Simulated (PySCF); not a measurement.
Predicted microwave data (PBE0-D3(BJ)/def2-SVP geometry optimisation, gas phase in PySCF 2.14.0) for one isomer of C7H3F3O2:

* Rotational constants: A = 2118, B = 542.1, C = 431.7 MHz
* Dipole components: |μa| = 3.38 D, |μb| = 2.98 D, |μc| = 0.07 D
* Inertial defect: -0.20 u·Å²
* κ: -0.87

**Question.** Which candidate fits, each taken in the one conformer that was computed?
A. `O=C1C=CC=C(C(F)(F)F)C1=O`
B. `[O:1]=[c:2]1[cH:3][c:4]([C:5]([F:6])=[C:7]([F:8])[F:9])[cH:10][cH:11][o:12]1` with C3–C4–C5–F6 -1°
C. `O=C1C(C(F)(F)F)=CC(=O)C=C1`

**Answer.** B. It is O=c1cc(C(F)=C(F)F)cco1, an asymmetric top. The candidates at the same level (rigid rotor, commonest isotopes):

| SMILES | A (MHz) | B (MHz) | C (MHz) | μa (D) | μb (D) | μc (D) | Δ (u·Å²) | point group | rotor |
| --- | --- | --- | --- | --- | --- | --- | --- | --- | --- |
| O=c1cc(C(F)=C(F)F)cco1 | 2118 | 542.1 | 431.7 | 3.38 | 2.98 | 0.07 | -0.20 | near Cs | asymmetric top |
| O=C1C=CC=C(C(F)(F)F)C1=O | 1741 | 722.1 | 560.2 | 0.94 | 5.44 | 0.01 | -88.13 | – | asymmetric top |
| O=C1C=CC(=O)C(C(F)(F)F)=C1 | 1584 | 737.8 | 552.0 | 2.11 | 0.48 | 0.05 | -88.34 | – | asymmetric top |

`O=C1C=CC(=O)C(C(F)(F)F)=C1` has B 36 % too high; `O=C1C=CC=C(C(F)(F)F)C1=O` has B 33 % too high. No structure here is proved a minimum.

Timing: 3 timed runs behind this (PBE0-D3(BJ)/def2-SVP geometry optimisation; inputs of 15 atoms) needed 4 to 4.9 min of wall time each, on one thread of Arm Neoverse V1 (where recorded). Some hosts were shared with other jobs.
